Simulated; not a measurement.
How the barrier moves along a series

1,2-elimination: in every member these bonds form or tighten: H–H; these break or loosen: H–S, H–Si. Only the spectator groups change.

Gas-phase electronic energies, without zero-point energy, by CCSD(T) at an estimated basis limit (MP2 extrapolated from triple and quadruple zeta, plus CCSD(T) − MP2 in triple zeta); the program, def2-TZVPP and QZVPP, frozen cores, on PBE0-D4/def2-TZVP structures. Extrapolation: Hartree–Fock as exp(−7.88 √X), correlation as X^−2.97. All energies, in kJ/mol, count from the reactant; the end structure is reached by relaxing down from the saddle. Brackets give SMILES, or, where every atom is bracketed, only which atoms are joined. Steps whose reference was doubtful or whose search ended elsewhere are left out.

| reactants | products | saddle | end structure |
| --- | --- | --- | --- |
| SiH₂SF₂ ([F][SiH]([F])[SH]) | SiSF₂ ([F][Si]([F])[S]) + H₂ | 219.7 | 145.4 |
| SiH₄SO₂ ([OH][SiH]([OH])[SH]) | SiH₂SO₂ ([OH][Si]([OH])[S]) + H₂ | ? | 103.6 |
| CH₆SSi ([CH3][SiH2][SH]) | CH₄SSi ([CH3][SiH][S]) + H₂ | 213.9 | 120.6 |
| SiN₂H₆S ([NH2][SiH]([NH2])[SH]) | SiN₂H₄S ([NH2][Si]([NH2])[S]) + H₂ | 183.9 | 73.3 |
| C₂H₈SSi (C[SiH](C)S) | C₂H₆SSi (C[Si](C)=S) + H₂ | 205.4 | 114.6 |

**Question.** Fit a straight line of the saddle against the end structure to the 4 complete rows, and use it to predict the missing value.

**Answer.** Means: x̄ = 113.5, ȳ = 205.7. Σ(x − x̄)(y − ȳ) = 1381 and Σ(x − x̄)² = 2685, so the slope is 0.514 (correlation 0.98). For x = 103.6: y = 205.7 + 0.514 × (103.6 − (113.5)) = 200.6 kJ/mol. The calculation gives 195.4 kJ/mol, so the line misses by 5.2 kJ/mol.

**Question.** With the table complete, does the saddle's height follow the energy of the end structure?

**Answer.** Yes: it rises by about 0.5 kJ/mol for each kJ/mol by which the end lies higher (correlation 0.97 over 5 members).

T1 diagnostic: at most 0.015.

For scale, one of the runs: CCSD(T)/def2-TZVPP, 258 basis functions, launched by `dft run in.yaml --threads 4 --pin off --events-out ev --progress --plain --max-ram 9574MiB`. The run took 110 s on 4 CPU threads of an Arm Neoverse V1 (shared host), with 5.6 GiB of host memory at its peak.
